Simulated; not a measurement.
Reactions of BH3O3 (`OB(O)O`).

Gas-phase electronic energies from the program, PBE0-D4/def2-TZVP geometries. CCSD(T)/CBS is the MP2 limit (def2-TZVPP, def2-QZVPP) plus CCSD(T) − MP2 in def2-TZVPP, frozen cores. This one scheme is used for every species. Functionals use def2-TZVPP. def2 core potentials past Kr. For As, Ge, Se, Te outer-core shells are correlated without core-valence functions, which leaves a few kJ/mol of doubt a bond. Scalar relativity is left out up to krypton. Each species was taken in one conformer, which may not be the lowest.

| reaction | CCSD(T)/CBS(def2) (kcal/mol) |
| --- | --- |
| `OB(O)O` + `FC(F)(F)[SeH]` → `OB(O)[Se]C(F)(F)F` + H₂O | 15.0 |
| `OB(O)O` + HCl → `OB(O)Cl` + H₂O | ? |
| `OB(O)O` + `CC[TeH]` → `CC[Te]B(O)O` + H₂O | 18.8 |
| `OB(O)O` + `CC(F)CF` → `OB(O)CF` + `CC(O)F` | ? |
| `OB(O)O` + `O=C/C=C\O` → `O[B-]1(O)OC=CC=[O+]1` + H₂O | 8.3 |
| `OB(O)O` + `F[SiH2][GeH2][SiH3]` → `OB(O)[SiH2]F` + `[OH][GeH2][SiH3]` | 37.2 |
| `OB(O)O` + `C[SiH2][TeH]` → `C[SiH2][Te]B(O)O` + H₂O | ? |
| `OB(O)O` + `C[Te][AsH]O` → `C[Te]B(O)O` + `O[AsH]O` | 34.0 |
| `OB(O)O` + `C=CCOC(F)(F)F` → `C=CCOB(O)O` + `OC(F)(F)F` | 2.2 |
| `OB(O)O` + `CCO` → `CCOB(O)O` + H₂O | -1.4 |

Fill in the missing values. (An estimate is asked.)

The program gave: `OB(O)O` + HCl → `OB(O)Cl` + H₂O: +9.3 kcal/mol; `OB(O)O` + `CC(F)CF` → `OB(O)CF` + `CC(O)F`: +38.3 kcal/mol; `OB(O)O` + `C[SiH2][TeH]` → `C[SiH2][Te]B(O)O` + H₂O: +18.9 kcal/mol.

Largest T1 diagnostic: 0.018, for `O=C/C=C\O`.

Wall-clock times of runs on species here (2 to 11 atoms): CCSD(T)/def2-QZVPP single point (3 runs), 0.95 to 11 s each on 2 threads, plus one NVIDIA H100 GPU for one of the runs; PBE0-D4/def2-TZVP vibrational analysis (17 runs), 0.8 s to 4 min each on 2 to 4 threads. They ran on various AMD EPYC, Arm Neoverse and Intel Xeon processors (where recorded). Some hosts and some GPUs were shared with other jobs. The program was a development build.
